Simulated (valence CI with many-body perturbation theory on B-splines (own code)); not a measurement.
**Basis-set convergence for Mt70+**

Computed by valence CI with perturbative core correlation (CI+MBPT): three valence electrons over a frozen Dirac-Fock core [Kr], radial functions for each j: 7 s, 7 p, 8 d, 6 f, 4 g, 1 h, with the one-electron correlation potential Σ1, the two-electron term Σ2, the three-electron term Σ3, Breit, model QED; selected CI, second order for the rest, scaled by the run's own slope (own B-spline code, finite nucleus).

No measured spectrum was set against this ion. As an estimate, large intervals hold to a few tenths of a per cent, small ones and those within an open d or f shell to about a per cent. The list stops below the first excitations out of the core. Only levels of the ground parity were solved; by the run's estimate the other parity begins above the list, which can be wrong where configurations are misplaced.

The reference run has the lowest level (4d3/2^3) J=3/2 and an ionisation energy of 5257.51 eV. Its largest variational space holds 4287 state functions.

Levels are named by their leading jj configuration (3d3/2^4 stands for four electrons in 3d with j = 3/2), which in mixed levels can hold well under half, so a name can repeat and another be missing. Letters in brackets count levels of one name in rising energy.

Changed runs:
A. basis 6 s, 6 p, 5 d, 5 f, 1 g
B. basis 5 s, 5 p, 4 d, 4 f

Excitation energies of the reference run in cm⁻¹, and shifts in cm⁻¹:

| Level | Reference | A | B |
| --- | --- | --- | --- |
| (4d3/2^2 4d5/2) J=5/2 [a] | 1079680 | -211 | -615 |
| (4d3/2^2 4d5/2) J=3/2 | 1108290 | -179 | -284 |
| (4d3/2^2 4d5/2) J=9/2 | 1134880 | +8.2 | +184 |
| (4d3/2^2 4d5/2) J=7/2 | 1139350 | -20 | +99 |
| (4d3/2^2 4d5/2) J=1/2 | 1139440 | -93 | +79 |
| (4d3/2^2 4d5/2) J=5/2 [b] | 1273530 | +118 | +825 |
| Ionisation energy (eV) | 5257.51 | -0.05 | -0.14 |

Time and hardware: 3 timed runs behind this took 43 to 53 s of wall time each, on one thread of Arm Neoverse N1. The hosts were shared with other jobs, which can slow a run.
